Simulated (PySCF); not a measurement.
Isomers of C6H10O.

All values: PBE0/def2-SVPD (PySCF) at GFN2-xTB geometries, gas phase, one conformer each. Core orbitals are frozen in the response; Δα² is half the sum of the squared differences of the principal polarisabilities.

(1) Rank by mean static polarisability, lowest first.
A. `[O:1]=[CH:2][CH:3]1[CH2:4][CH2:5][CH2:6][CH2:7]1` with O1–C2–C3–C4 9°, C2–C3–C4–C5 109°, C3–C4–C5–C6 33°, C4–C5–C6–C7 -42°, C5–C6–C7–C3 35° (cyclopentanecarbaldehyde)
B. `[CH2:1]=[CH:2][CH2:3][C:4](=[CH2:5])[CH2:6][OH:7]` with C1–C2–C3–C4 -111°, C2–C3–C4–C5 -102°, C3–C4–C6–O7 65°, C4–C6–O7–H 59°
C. `[CH2:1]=[CH:2][CH2:3][C:4]1([OH:5])[CH2:6][CH2:7]1` with C1–C2–C3–C4 -109°, C2–C3–C4–O5 68°, C3–C4–O5–H -55°
D. `[CH3:1][O:2][CH:3]1[C:4]([CH3:5])=[C:6]1[CH3:7]` with C1–O2–C3–C4 145°
E. `[OH:1][C@H:2]1[CH2:3][CH:4]=[CH:5][CH2:6][CH2:7]1` with H–O1–C2–C3 -63°, O1–C2–C3–C4 171°, C2–C3–C4–C5 -14°, C4–C5–C6–C7 -17°, C5–C6–C7–C2 49° (3-cyclohexen-1-ol)

(2) Rank by polarisability anisotropy Δα, lowest first.
A. `[CH2:1]=[CH:2][CH2:3][C:4](=[CH2:5])[CH2:6][OH:7]` with C1–C2–C3–C4 -111°, C2–C3–C4–C5 -102°, C3–C4–C6–O7 65°, C4–C6–O7–H 59°
B. `[OH:1][CH2:2][C:3]1=[CH:4][CH2:5][CH2:6][CH2:7]1` with H–O1–C2–C3 56°, O1–C2–C3–C4 -117°, C3–C4–C5–C6 -13°, C4–C5–C6–C7 20°, C5–C6–C7–C3 -19°, C2–C3–C7–C6 -167°
C. `[O:1]=[CH:2][CH:3]1[CH2:4][CH2:5][CH2:6][CH2:7]1` with O1–C2–C3–C4 9°, C2–C3–C4–C5 109°, C3–C4–C5–C6 33°, C4–C5–C6–C7 -42°, C5–C6–C7–C3 35°
D. `[CH2:1]=[CH:2][C@:3]1([CH3:4])[CH2:5][CH2:6][O:7]1` with C1–C2–C3–C4 -119°
E. `[CH3:1][O:2][CH:3]1[C:4]([CH3:5])=[C:6]1[CH3:7]` with C1–O2–C3–C4 145°
F. `[CH2:1]=[CH:2][CH2:3][C:4]1([OH:5])[CH2:6][CH2:7]1` with C1–C2–C3–C4 -109°, C2–C3–C4–O5 68°, C3–C4–O5–H -55°

(3) Rank by HOMO–LUMO gap, lowest first.
A. `[CH2:1]=[CH:2][CH2:3][C:4](=[CH2:5])[CH2:6][OH:7]` with C1–C2–C3–C4 -111°, C2–C3–C4–C5 -102°, C3–C4–C6–O7 65°, C4–C6–O7–H 59°
B. `[O:1]=[CH:2][CH:3]1[CH2:4][CH2:5][CH2:6][CH2:7]1` with O1–C2–C3–C4 9°, C2–C3–C4–C5 109°, C3–C4–C5–C6 33°, C4–C5–C6–C7 -42°, C5–C6–C7–C3 35°
C. `[CH3:1][O:2]/[CH:3]=[CH:4]/[CH:5]1[CH2:6][CH2:7]1` with C1–O2–C3–C4 0°, C3–C4–C5–C6 71°
D. `[OH:1][CH2:2][C:3]1=[CH:4][CH2:5][CH2:6][CH2:7]1` with H–O1–C2–C3 56°, O1–C2–C3–C4 -117°, C3–C4–C5–C6 -13°, C4–C5–C6–C7 20°, C5–C6–C7–C3 -19°, C2–C3–C7–C6 -167°
E. `[CH3:1][O:2][CH:3]1[C:4]([CH3:5])=[C:6]1[CH3:7]` with C1–O2–C3–C4 145°
F. `[CH2:1]=[CH:2][CH2:3][C:4]1([OH:5])[CH2:6][CH2:7]1` with C1–C2–C3–C4 -109°, C2–C3–C4–O5 68°, C3–C4–O5–H -55°

## Answers

(1) A (10.44 Å³), E (10.77 Å³), C (11.15 Å³), D (11.38 Å³), B (11.67 Å³).

(2) C (2.24 Å³), D (2.52 Å³), B (3.45 Å³), E (3.73 Å³), F (4.21 Å³), A (4.74 Å³).

(3) B (6.75 eV), C (7.00 eV), A (7.12 eV), D (7.25 eV), F (7.38 eV), E (7.54 eV).

All values together:

```csv
SMILES,μ (D),HOMO (eV),LUMO (eV),α (Å³),Δα (Å³)
C=CCC1(O)CC1,1.54,-7.31,0.07,11.15,4.21
O=C1CCCCC1,3.43,-7.01,-0.51,10.45,2.41
CO/C=C/C1CC1,0.93,-6.41,0.59,11.22,4.69
O[C@H]1CC=CCC1,1.61,-7.14,0.35,10.77,3.18
C=CCC(=C)CO,1.49,-7.46,-0.33,11.67,4.74
OCC1=CCCC1,1.73,-6.98,0.28,10.96,3.45
C=C[C@]1(C)CCO1,1.86,-7.30,0.33,10.89,2.52
OC[C@H]1C=CCC1,1.69,-7.14,0.22,10.69,2.64
O=CC1CCCC1,2.90,-7.40,-0.66,10.44,2.24
COC1C(C)=C1C,1.63,-6.90,0.64,11.38,3.73
```

Conformers: `[CH2:1]=[CH:2][CH2:3][C:4]1([OH:5])[CH2:6][CH2:7]1` with C1–C2–C3–C4 -109°, C2–C3–C4–O5 68°, C3–C4–O5–H -55°; `[O:1]=[C:2]1[CH2:3][CH2:4][CH2:5][CH2:6][CH2:7]1` with O1–C2–C3–C4 126°, C2–C3–C4–C5 56°, C3–C4–C5–C6 -59°, C4–C5–C6–C7 59°; `[CH3:1][O:2]/[CH:3]=[CH:4]/[CH:5]1[CH2:6][CH2:7]1` with C1–O2–C3–C4 0°, C3–C4–C5–C6 71°; `[OH:1][C@H:2]1[CH2:3][CH:4]=[CH:5][CH2:6][CH2:7]1` with H–O1–C2–C3 -63°, O1–C2–C3–C4 171°, C2–C3–C4–C5 -14°, C4–C5–C6–C7 -17°, C5–C6–C7–C2 49°; `[CH2:1]=[CH:2][CH2:3][C:4](=[CH2:5])[CH2:6][OH:7]` with C1–C2–C3–C4 -111°, C2–C3–C4–C5 -102°, C3–C4–C6–O7 65°, C4–C6–O7–H 59°; `[OH:1][CH2:2][C:3]1=[CH:4][CH2:5][CH2:6][CH2:7]1` with H–O1–C2–C3 56°, O1–C2–C3–C4 -117°, C3–C4–C5–C6 -13°, C4–C5–C6–C7 20°, C5–C6–C7–C3 -19°, C2–C3–C7–C6 -167°; `[CH2:1]=[CH:2][C@:3]1([CH3:4])[CH2:5][CH2:6][O:7]1` with C1–C2–C3–C4 -119°; `[OH:1][CH2:2][C@H:3]1[CH:4]=[CH:5][CH2:6][CH2:7]1` with H–O1–C2–C3 50°, O1–C2–C3–C4 -62°, C2–C3–C4–C5 111°, C4–C5–C6–C7 6°, C5–C6–C7–C3 -12°, C2–C3–C7–C6 -106°; `[O:1]=[CH:2][CH:3]1[CH2:4][CH2:5][CH2:6][CH2:7]1` with O1–C2–C3–C4 9°, C2–C3–C4–C5 109°, C3–C4–C5–C6 33°, C4–C5–C6–C7 -42°, C5–C6–C7–C3 35°; `[CH3:1][O:2][CH:3]1[C:4]([CH3:5])=[C:6]1[CH3:7]` with C1–O2–C3–C4 145°.

Cost: 10 timed runs behind this (TDDFT PBE0/def2-SVPD; inputs of 17 atoms) needed 22 to 83 s of wall time each (median 41 s), on one thread of various AMD EPYC, Arm Neoverse and Intel Xeon processors (where recorded). Some hosts were shared with other jobs, which can slow a run.
